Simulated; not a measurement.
Species: Gd34+. Configuration: [Ne] 3s2 3p5 3d10 4s2 4p1 (not the ground configuration). Method: scalar-relativistic Kohn-Sham, exchange-only LDA, spin-polarised, spherical densities, finite nucleus; open shells are filled with parallel spins first (spin-orbit coupling, left out, can overturn this in heavy ions); Fermi nuclear charge, rms radius 5.1569 fm; computed with a radial shooting solver on a logarithmic mesh with Libxc functionals.

Local quantities along the radius. ELF = 1/(1 + alpha^2) is the electron localisation function; alpha = (tau - tau_W)/tau_unif compares the Pauli kinetic energy density with that of the uniform gas (summed over spins); r v_xc is r times the local exchange-correlation potential of spin up (hartree bohr). tau is taken from the large components.

r (bohr)	ELF	alpha	r v_xc
0.001124	0.999	0.02276	-0.07526
0.001267	0.999	0.02307	-0.08356
0.001429	0.999	0.02352	-0.09270
0.001611	0.999	0.02410	-0.1027
0.001816	0.999	0.02484	-0.1138
0.002064	0.999	0.02585	-0.1267
0.002327	0.999	0.02703	-0.1399
0.002624	0.999	0.02849	-0.1544
0.002958	0.999	0.03029	-0.1700
0.003336	0.999	0.03251	-0.1868
0.003761	0.999	0.03527	-0.2049
0.00424	0.999	0.03869	-0.2243
0.004781	0.998	0.04299	-0.2448
0.00539	0.998	0.04845	-0.2664
0.006078	0.997	0.05544	-0.2890
0.006853	0.996	0.06452	-0.3124
0.007726	0.994	0.07651	-0.3363
0.008711	0.992	0.09259	-0.3603
0.009822	0.987	0.1145	-0.3842
0.01107	0.979	0.1451	-0.4074
0.01249	0.966	0.1883	-0.4295
0.01419	0.939	0.2552	-0.4513
0.016	0.892	0.3472	-0.4698
0.01804	0.813	0.4794	-0.4863
0.02034	0.694	0.6640	-0.5011
0.02293	0.551	0.9032	-0.5153
0.02586	0.422	1.171	-0.5307
0.02916	0.340	1.392	-0.5499
0.03287	0.316	1.472	-0.5756
0.03706	0.348	1.368	-0.6096
0.04179	0.433	1.144	-0.6517
0.04712	0.550	0.9053	-0.6995
0.05312	0.658	0.7208	-0.7489
0.0599	0.729	0.6095	-0.7949
0.06753	0.755	0.5701	-0.8328
0.07614	0.732	0.6049	-0.8595
0.08585	0.653	0.7287	-0.8742
0.09758	0.513	0.9746	-0.8813
0.11	0.386	1.260	-0.8900
0.124	0.332	1.417	-0.9135
0.1399	0.374	1.295	-0.9594
0.1577	0.495	1.011	-1.022
0.1778	0.633	0.7622	-1.086
0.2005	0.724	0.6173	-1.131
0.226	0.755	0.5698	-1.144
0.2548	0.723	0.6191	-1.117
0.2873	0.606	0.8068	-1.054
0.324	0.401	1.223	-0.9711
0.3653	0.231	1.824	-0.8949
0.4118	0.195	2.032	-0.8480
0.4643	0.301	1.524	-0.8243
0.5236	0.534	0.9350	-0.7940
0.5903	0.721	0.6222	-0.7333
0.6709	0.767	0.5505	-0.6289
0.7564	0.670	0.7016	-0.5046
0.8529	0.404	1.215	-0.3728
0.9616	0.119	2.718	-0.2515
1.084	0.017	7.679	-0.1535
1.222	0.001	27.47	-0.08387
1.378	0.000	126.4	-0.04054

On this mesh the ELF has minima near r = 0.033, 0.12, 0.41 bohr, which separate the shells, and maxima near 0.068 (0.75), 0.23 (0.75), 0.67 (0.77).

Self-consistent cycle (total energy in hartree, residual of the potential): 1: -10476.25081, 8e+01; 2: -10518.63431, 5e+01; 3: -10550.07206, 1e+00; 4: -10550.22726, 8e-01; 5: -10550.20019, 2e-02; 6: -10550.19992, 1e-03; 7: -10550.19995, 2e-04; 8: -10550.19995, 7e-05; 9: -10550.19995, 3e-05; 10: -10550.19995, 1e-05; 11: -10550.19995, 1e-06; 12: -10550.19995, 5e-08; 13: -10550.19995, 9e-10.

Timing: the calculation behind this took 0.19 s (wall time) on one thread (processor not recorded).
